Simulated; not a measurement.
`O[SiH2][AlH][Cl]` + H₂ → `[AlH2][Cl]` + `O[SiH3]` at 400 K and 1 bar (hydrogenolysis of the Al–Si bond).

Program: an electronic-structure code. Geometries: PBE0-D4/def2-TZVP. ΔE: electronic, gas phase. CBS: MP2 limit from def2 TZ/QZ plus the TZ coupled-cluster correction, frozen cores. This one scheme is used for every species. One conformer a species, not always the lowest.

```
           species  CCSD(T)/CBS energy (Eh)  H − E (kJ/mol)  S (J/(mol·K))
`O[SiH2][AlH][Cl]`              -1068.55078           136.7          400.1
                H₂                 -1.17544            38.0          139.0
      `[AlH2][Cl]`               -703.04476            55.1          269.1
         `O[SiH3]`               -366.69042           120.0          276.4
```

H − E and S are ideal-gas, rigid-rotor, harmonic terms from PBE0-D4/def2-TZVP, for one conformer and one mirror image of each species. For small species the MP2-based limit differs from directly extrapolated CCSD(T) by up to some mEh (0.8 for H₂); such offsets cancel only in part. 1 Eh = 2625.50 kJ/mol, R = 8.31446 J/(mol·K).

By hand: ΔE, ΔH, ΔS and ΔG.

ΔE = (-703.04476) + (-366.69042) − (-1068.55078) − (-1.17544) = -0.00896 Eh = -23.5 kJ/mol. Δ(H − E) = 55.1 + 120.0 − 136.7 − 38.0 = 0.4, so ΔH = -23.1 kJ/mol. ΔS = 269.1 + 276.4 − 400.1 − 139.0 = 6.4 J/(mol·K). ΔG = -23.1 − 400 × (6.4)/1000 = -25.7 kJ/mol.

By hand: the equilibrium constant, and the temperature at which ΔG would vanish if ΔH and ΔS stayed fixed.

log₁₀ K = −ΔG/(RT ln 10) = 3.4. ΔH and −TΔS have one sign here, so there is no such temperature.

The number of gas molecules stays the same, so ΔS is small and ΔH decides. A doubt of 5 kJ/mol in ΔE shifts log₁₀ K by 0.7 here. Other conformers and mirror images would add mixing entropy, several J/(mol·K) or more a flexible species. Modes under 60 cm⁻¹, often nearly free rotors, make the harmonic entropy too high. These are equilibria of isolated gas molecules and say nothing of rates. Largest T1 diagnostic: 0.011 (customary marks: 0.02 for closed shells, 0.045 for open ones).

ΔS is within the doubt of such terms, so its sign, and with it that verdict, could turn.

Wall times of runs on species here (2 to 8 atoms): PBE0-D4/def2-TZVP relaxation (4 runs), 0.15 to 84 s each; PBE0-D4/def2-TZVP vibrational analysis (4 runs), 0.15 s to 2.4 min each. They ran on 2 to 4 threads of Arm Neoverse V1 (where recorded). Some hosts were shared, so the times are rough. The program was a development build.
